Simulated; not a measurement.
Program: an electronic-structure code.

Input:

```yaml
crystal:
  periodic: [false, false, false]
  atoms:
    - { symbol: Sn, position_ang: [0.327951, 0.0, 0.072689] }
    - { symbol: Cl, position_ang: [0.722893, 0.0, 2.396138] }
    - { symbol: H, position_ang: [1.858376, 0.0, -0.67431] }
    - { symbol: H, position_ang: [-0.55831, 1.415266, -0.263058] }
    - { symbol: H, position_ang: [-0.55831, -1.415266, -0.263058] }
magnetization:
  spin_polarized: true
  initial_magnetization: 1
basis:
  gaussian: { orbitals: def2-SVP }
hamiltonian:
  xc: cam_b3lyp
  dispersion: d4
neb:
  order_check: false
  images: 6
  f_tol: 0.03
  max_iterations: 8
  climbing: false
  final_atoms:
    - { symbol: Sn, position_ang: [-0.20057941, 0.0, -0.92294885] }
    - { symbol: Cl, position_ang: [1.54731655, 0.0, 1.49623956] }
    - { symbol: H, position_ang: [2.67164396, 0.0, 0.86322563] }
    - { symbol: H, position_ang: [-1.11289055, 1.269399, -0.08405767] }
    - { symbol: H, position_ang: [-1.11289055, -1.269399, -0.08405767] }
  initial_path:
    images:
      - { positions_ang: [[0.327951, 0.0, 0.072689], [0.722893, 0.0, 2.396138], [1.858376, 0.0, -0.67431], [-0.55831, 1.415266, -0.263058], [-0.55831, -1.415266, -0.263058]] }
      - { positions_ang: [[0.2344354, 0.0, 0.05166047], [0.94790539, 0.0, 2.31953747], [1.87491766, 0.0, -0.39420358], [-0.63232922, 1.41656143, -0.35429668], [-0.63232922, -1.41656143, -0.35429668]] }
      - { positions_ang: [[0.14091979, 0.0, 0.03063193], [1.17291777, 0.0, 2.24293693], [1.89145932, 0.0, -0.11409716], [-0.70634844, 1.41785686, -0.44553535], [-0.70634844, -1.41785686, -0.44553535]] }
      - { positions_ang: [[0.04740419, 0.0, 0.0096034], [1.39793016, 0.0, 2.1663364], [1.90800098, 0.0, 0.16600926], [-0.78036766, 1.41915229, -0.53677403], [-0.78036766, -1.41915229, -0.53677403]] }
      - { positions_ang: [[-0.02810015, 0.0, -0.13263058], [1.51570495, 0.0, 2.03777948], [2.02418211, 0.0, 0.38565721], [-0.85959345, 1.39831414, -0.51120255], [-0.85959345, -1.39831414, -0.51120255]] }
      - { positions_ang: [[-0.08559324, 0.0, -0.39607], [1.52624215, 0.0, 1.85726617], [2.24000273, 0.0, 0.54484668], [-0.94402582, 1.35534243, -0.36882093], [-0.94402582, -1.35534243, -0.36882093]] }
      - { positions_ang: [[-0.14308633, 0.0, -0.65950943], [1.53677935, 0.0, 1.67675287], [2.45582334, 0.0, 0.70403615], [-1.02845818, 1.31237071, -0.2264393], [-1.02845818, -1.31237071, -0.2264393]] }
      - { positions_ang: [[-0.20057941, 0.0, -0.92294885], [1.54731655, 0.0, 1.49623956], [2.67164396, 0.0, 0.86322563], [-1.11289055, 1.269399, -0.08405767], [-1.11289055, -1.269399, -0.08405767]] }
```

Launched with:

```bash
$ dft run input.yaml --threads 1 --pin off --max-ram 2048MiB --backend cpu --events-out ev --progress --plain --runs-dir out
```

Task: What happens when this is run?

Result: The program refused the input.

```
Error: a molecule whose nuclei and cores have a total charge of 42 cannot have a net charge of 0 together with 1 unpaired electrons
```

Cost: the CAM-B3LYP-D4/def2-SVP path search behind this (5 atoms in its input) lasted 0.03 s of wall time on one thread of Arm Neoverse V2. The host was shared, and the program was a development build.
